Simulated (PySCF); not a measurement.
Al(Me)(F)2 (CH₃AlF₂), SMILES [CH3][Al]([F])[F]. Atoms are numbered in the order given.

```xyz
7

Al     0.0495     0.0436     0.0000
C     -1.4748    -1.1416    -0.0463
H     -1.2507    -2.0349    -0.6529
H     -2.3665    -0.6526    -0.4672
H     -1.7199    -1.4964     0.9687
F     -0.0129     1.6070    -0.5575
F      1.5176    -0.4441     0.6052
```

Geometry: B3LYP-D3(BJ)/def2-SVP. The isomer is the one that the SMILES or the coordinates give; other isomers of the formula were not compared.

Level of theory: PBE/def2-TZVPD (PySCF).

ESP charges are fitted to the potential on shells at 1.4 to 2.0 van der Waals radii. Atomic charges (e):

| atom | IAO | ESP fit | meta-Löwdin |
|---|---|---|---|
| Al1 | 1.41 | 1.25 | 1.29 |
| C2 | -0.84 | -1.03 | -0.67 |
| H3 | 0.18 | 0.24 | 0.15 |
| H4 | 0.18 | 0.24 | 0.15 |
| H5 | 0.18 | 0.24 | 0.15 |
| F6 | -0.55 | -0.47 | -0.53 |
| F7 | -0.55 | -0.47 | -0.53 |
